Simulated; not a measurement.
Kinetic energies: the exact non-interacting value of the Kohn-Sham orbitals and orbital-free approximations, as 100 (|E| - |E exact|)/|E exact|, negative where the magnitude is too small. Species: Ba2+ [Xe]; Mn2+ [Ar] 3d5; Te6+ [Kr] 4d10; Au [Xe] 4f14 5d10 6s1. All-electron calculation, non-relativistic Kohn-Sham, r2SCAN, spin-polarised, spherical densities, point nucleus; meta-GGA in the generalised Kohn-Sham scheme. Program: a radial shooting solver on a logarithmic mesh with Libxc functionals. Every spin shell is full or empty, so the densities are truly spherical. Functionals are evaluated on that one density, not self-consistently.

| functional | Ba2+ | Mn2+ | Te6+ | Au |
|---|---|---|---|---|
| exact (hartree) | 7883.13 | 1149.26 | 6604.12 | 17865.4 |
| Thomas-Fermi | -5.14 | -6.60 | -5.23 | -4.64 |
| von Weizsacker | -59.93 | -47.20 | -58.88 | -64.43 |
| TF + vW | +34.93 | +46.21 | +35.89 | +30.93 |
| TF + vW/9 | -0.69 | -0.73 | -0.66 | -0.69 |
| TF + vW/5 | +2.87 | +3.96 | +3.00 | +2.48 |
| LC94 | +0.05 | +0.02 | +0.08 | +0.02 |
| APBEK | +0.09 | +0.12 | +0.13 | +0.04 |
| revAPBEK | +0.26 | +0.39 | +0.31 | +0.18 |
| Perdew 92 | -0.68 | -0.72 | -0.65 | -0.68 |
| Thakkar | -0.63 | -0.36 | -0.57 | -0.78 |
| Pearson | -0.91 | -1.31 | -0.90 | -0.84 |
| LKT | +18.37 | +25.55 | +18.98 | +15.99 |
| PG1 | +14.40 | +20.40 | +14.92 | +12.47 |
| DePristo-Kress | -0.13 | -0.05 | -0.08 | -0.20 |
| Ernzerhof | -0.43 | -0.27 | -0.38 | -0.48 |

Run times: 4 timed runs behind this needed 0.15 to 0.34 s of wall time each, on one thread (processor not recorded).
